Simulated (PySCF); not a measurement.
C$_{3}$H$_{12}$AlAs (SMILES [AsH3].[CH3][Al]([CH3])[CH3]), singlet, at the geometry of the source list; CASSCF(4,5)/STO-3G (PySCF).

Here is a job for PySCF.
```python
from pyscf import gto, scf, mcscf
import numpy

mol = gto.M(
    atom='''
Al   -0.53440000    0.39260000    0.51000000
C     0.12420000    2.17510000   -0.10290000
H     0.94390000    2.08900000   -0.82880000
H     0.50870000    2.79000000    0.71890000
H    -0.65550000    2.76890000   -0.59270000
C     0.25220000   -0.46430000    2.13490000
H     0.64450000    0.25950000    2.85650000
H     1.09220000   -1.12260000    1.87470000
H    -0.46540000   -1.08700000    2.67960000
C    -2.08050000   -0.46000000   -0.42500000
H    -2.86320000    0.26300000   -0.68230000
H    -2.56470000   -1.23730000    0.17690000
H    -1.78630000   -0.93930000   -1.36960000
As    1.46150000   -1.03840000   -1.31200000
H     2.05930000   -0.45810000   -2.55630000
H     1.08260000   -2.26050000   -2.08850000
H     2.78100000   -1.67040000   -0.99350000
''',
    basis='sto-3g',
    verbose=4,
)

mf = scf.RHF(mol)
mf.kernel()
mc = mcscf.CASSCF(mf, 5, 4)
mc.fix_spin_(ss=0.0)
mc.kernel()
occ = numpy.linalg.eigvalsh(mc.fcisolver.make_rdm1(mc.ci, mc.ncas, mc.nelecas))[::-1]
ss = mc.fcisolver.spin_square(mc.ci, mc.ncas, mc.nelecas)[0]
print('natural occupations', occ.round(4), ' <S^2>', round(ss, 4))
```

Question: Predict the main parts of the log of this PySCF run.

Answer: 
```
PySCF version 2.14.0

[INPUT] verbose = 4
[INPUT] num. atoms = 17
[INPUT] num. electrons = 76
[INPUT] charge = 0
[INPUT] spin (= nelec alpha-beta = 2S) = 0
[INPUT] symmetry False subgroup None
[INPUT] Mole.unit = angstrom
[INPUT] Symbol           X                Y                Z      unit          X                Y                Z       unit  Magmom
[...]
nuclear repulsion = 398.087789775624
number of shells = 34
number of NR pGTOs = 162
number of NR cGTOs = 54
basis = sto-3g
ecp = {}

******** <class 'pyscf.scf.hf.RHF'> ********
method = RHF
initial guess = minao
damping factor = 0
level_shift factor = 0
DIIS = <class 'pyscf.scf.diis.CDIIS'>
diis_start_cycle = 1
diis_space = 8
diis_damp = 0
SCF conv_tol = 1e-09
SCF conv_tol_grad = None
SCF max_cycles = 50
direct_scf = True
direct_scf_tol = 1e-13
Set gradient conv threshold to 3.16228e-05
Initial guess from minao.
init E= -2564.07845100815
[...]
cycle= 1 E= -2567.44656475062  delta_E= -3.37  |g|= 0.486  |ddm|= 4.34
[...]
cycle= 2 E= -2567.54423932118  delta_E= -0.0977  |g|= 0.0696  |ddm|= 0.89
[...]
cycle= 3 E= -2567.54670349876  delta_E= -0.00246  |g|= 0.0193  |ddm|= 0.147
[...]
cycle= 4 E= -2567.54689627109  delta_E= -0.000193  |g|= 0.00306  |ddm|= 0.0485
[...]
cycle= 5 E= -2567.54690089866  delta_E= -4.63e-06  |g|= 0.000254  |ddm|= 0.00702
[...]
cycle= 6 E= -2567.54690093838  delta_E= -3.97e-08  |g|= 3.33e-05  |ddm|= 0.000647
[...]
cycle= 7 E= -2567.5469009391  delta_E= -7.18e-10  |g|= 4.38e-06  |ddm|= 8.91e-05
[...]
Extra cycle  E= -2567.54690093912  delta_E= -1.5e-11  |g|= 1.34e-06  |ddm|= 9.32e-06
converged SCF energy = -2567.54690093912

******** <class 'pyscf.mcscf.mc1step.CASSCF'> ********
CAS (2e+2e, 5o), ncore = 36, nvir = 13
max_cycle_macro = 50
max_cycle_micro = 4
conv_tol = 1e-07
conv_tol_grad = None
orbital rotation max_stepsize = 0.02
orbital rotation threshold for CI restart = 0.01
augmented hessian ah_max_cycle = 30
augmented hessian ah_conv_tol = 1e-12
augmented hessian ah_linear dependence = 1e-14
augmented hessian ah_level shift = 1e-08
augmented hessian ah_start_tol = 2.5
augmented hessian ah_start_cycle = 3
augmented hessian ah_grad_trust_region = 3
kf_trust_region = 3
kf_interval = 4
ci_response_space = 4
ci_grad_trust_region = 3
with_dep4 0
natorb = False
canonicalization = True
sorting_mo_energy = False
ao2mo_level = 2
internal_rotation = False
******** <class 'pyscf.fci.addons.SpinPenaltyFCISolver'> ********
max. cycles = 50
conv_tol = 1e-08
davidson only = True
[...]
CASCI E = -2567.54703675185  S^2 = 0.0000000
[...]
macro iter  18 (  7 JK    2 micro), CASSCF E = -2567.57188273527  dE = -1.96702852e-03  S^2 = 0.0000000
               |grad[o]|=0.00977  |grad[c]|=0.00815  |ddm|=0.0114  |maxRot[o]|=0.0697
macro iter  19 ( 19 JK    4 micro), CASSCF E = -2567.57132384370  dE =  5.58891570e-04  S^2 = 0.0000000
               |grad[o]|=0.00531  |grad[c]|=0.00324  |ddm|=0.00267  |maxRot[o]|=0.204
macro iter  20 ( 21 JK    4 micro), CASSCF E = -2567.57185703558  dE = -5.33191883e-04  S^2 = 0.0000000
               |grad[o]|=0.00765  |grad[c]|=0.00175  |ddm|=0.0018  |maxRot[o]|=0.0956
macro iter  21 ( 21 JK    4 micro), CASSCF E = -2567.57240722211  dE = -5.50186528e-04  S^2 = 0.0000000
               |grad[o]|=0.00591  |grad[c]|=0.00257  |ddm|=0.00195  |maxRot[o]|=0.173
macro iter  22 ( 21 JK    4 micro), CASSCF E = -2567.57288386851  dE = -4.76646395e-04  S^2 = 0.0000000
               |grad[o]|=0.00432  |grad[c]|=0.00183  |ddm|=0.00224  |maxRot[o]|=0.231
macro iter  23 ( 12 JK    4 micro), CASSCF E = -2567.57292713992  dE = -4.32714119e-05  S^2 = 0.0000000
               |grad[o]|=0.00241  |grad[c]|=0.00114  |ddm|=0.00104  |maxRot[o]|=0.063
macro iter  24 (  9 JK    4 micro), CASSCF E = -2567.57295102547  dE = -2.38855496e-05  S^2 = 0.0000000
               |grad[o]|=0.00191  |grad[c]|=0.00085  |ddm|=0.000535  |maxRot[o]|=0.00465
macro iter  25 (  9 JK    4 micro), CASSCF E = -2567.57297409615  dE = -2.30706823e-05  S^2 = 0.0000000
               |grad[o]|=0.00144  |grad[c]|=0.000408  |ddm|=0.000351  |maxRot[o]|=0.00734
macro iter  26 ( 10 JK    3 micro), CASSCF E = -2567.57298116014  dE = -7.06399260e-06  S^2 = 0.0000000
               |grad[o]|=0.000707  |grad[c]|=0.000147  |ddm|=0.000159  |maxRot[o]|=0.00602
macro iter  27 (  3 JK    1 micro), CASSCF E = -2567.57298133260  dE = -1.72454293e-07  S^2 = 0.0000000
               |grad[o]|=0.000109  |grad[c]|=6.39e-05  |ddm|=2.88e-05  |maxRot[o]|=0.00109
macro iter  28 (  6 JK    1 micro), CASSCF E = -2567.57298134588  dE = -1.32827154e-08  S^2 = 0.0000000
               |grad[o]|=3.49e-05  |grad[c]|=7.46e-05  |ddm|=1.13e-05  |maxRot[o]|=0.00199
1-step CASSCF converged in  28 macro (351 JK  84 micro) steps
CASSCF canonicalization
Density matrix diagonal elements [1.9803018  1.97667224 0.01039104 0.01813926 0.01449566]
CASSCF energy = -2567.57298134588
CASCI E = -2567.57298134588  E(CI) = -3.67423906068598  S^2 = 0.0000000
natural occupations [1.9808e+00 1.9767e+00 2.6800e-02 1.4400e-02 1.3000e-03]  <S^2> 0.0
```
